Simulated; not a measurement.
The input (input.yaml):

```yaml
accuracy: low
crystal:
  lattice:
    - [7.803549, 0.0, 0.0]
    - [0.0, 7.803549, 0.0]
    - [0.0, 0.0, 7.803549]
  atoms:
    - { symbol: B, position: [0.0172455, 0.0437335, 0.8132079] }
    - { symbol: F, position: [-0.0856043, 0.0946083, 0.9377994] }
    - { symbol: F, position: [0.1358986, -0.073213, 0.8437749] }
    - { symbol: F, position: [0.0014421, 0.1098051, 0.6580493] }
    - { symbol: B, position: [0.3055244, 0.9825914, 0.1943825] }
    - { symbol: F, position: [0.4320278, 1.0714173, 0.1251281] }
    - { symbol: F, position: [0.2316226, 1.0372654, 0.3366451] }
    - { symbol: F, position: [0.2529227, 0.8390914, 0.1213744] }
    - { symbol: B, position: [0.942792, 0.5979591, 0.019846] }
    - { symbol: F, position: [0.9134377, 0.5073347, 0.1598992] }
    - { symbol: F, position: [0.8439721, 0.7303165, -0.0176445] }
    - { symbol: F, position: [1.0709663, 0.5562263, -0.0827167] }
    - { symbol: B, position: [0.4549924, 0.3861695, 0.5351211] }
    - { symbol: F, position: [0.5309726, 0.4591261, 0.4024798] }
    - { symbol: F, position: [0.2903997, 0.4136919, 0.5641229] }
    - { symbol: F, position: [0.543605, 0.2856903, 0.6387605] }
    - { symbol: B, position: [0.0558505, 0.7323584, 0.4344098] }
    - { symbol: F, position: [-0.0256197, 0.8755969, 0.3952346] }
    - { symbol: F, position: [0.2215228, 0.71768, 0.4023694] }
    - { symbol: F, position: [-0.0283517, 0.6037982, 0.5056253] }
    - { symbol: B, position: [0.5399077, 0.8110949, 0.7075947] }
    - { symbol: F, position: [0.379236, 0.7619723, 0.7290643] }
    - { symbol: F, position: [0.6332137, 0.8564434, 0.841486] }
    - { symbol: F, position: [0.6072733, 0.814869, 0.5522339] }
basis:
  ecutwfc: 420.0
kpoints:
  mp_grid: { grid: [1, 1, 1] }
hamiltonian:
  xc: pbe
  dispersion: d3bj
scf:
  occupations: { method: fermi_dirac, width: 0.02 }
  lower_state_search: "off"
relax:
  f_tol: 0.3
  max_steps: 15
  adjacent_minimum: "off"
```

Run as:

```bash
$ dft run input.yaml --threads 1 --pin off --max-ram 3072MiB --backend cpu --events-out ev --progress --plain --runs-dir out
```

Hardware: 1 thread of Intel(R) Xeon(R) Processor @ 2.50GHz (Skylake/Cascade Lake), on a shared host.

Q: Roughly how long does this run take, and how much memory?

A: 78 s, with a peak of 0.48 GiB, for 11 ionic steps.
